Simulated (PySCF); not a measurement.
C2H2BrCl. Atoms are numbered in the order given.

```xyz
6

Cl     0.5566     2.1066     0.0000
C     -0.9771     1.3145     0.0000
C     -1.1640    -0.0071     0.0000
Br     0.2111    -1.2921     0.0000
H     -1.8339     1.9926     0.0000
H     -2.1717    -0.4256     0.0000
```

Geometry: B3LYP-D3(BJ)/def2-SVP.

Method: M06-2X/def2-TZVPD (PySCF).

Mulliken values depend strongly on the basis, most of all with diffuse functions as here. ESP charges are fitted to the potential on shells at 1.4 to 2.0 van der Waals radii. Atomic charges (e):

```
atom  ESP fit    IAO  meta-Löwdin  Mulliken
----  -------  -----  -----------  --------
Cl1     -0.02   0.00        -0.02     -0.22
C2      -0.17  -0.17        -0.12      0.04
C3      -0.19  -0.24        -0.16     -0.23
Br4     -0.01   0.04         0.00     -0.16
H5       0.20   0.18         0.15      0.28
H6       0.20   0.18         0.15      0.29
```
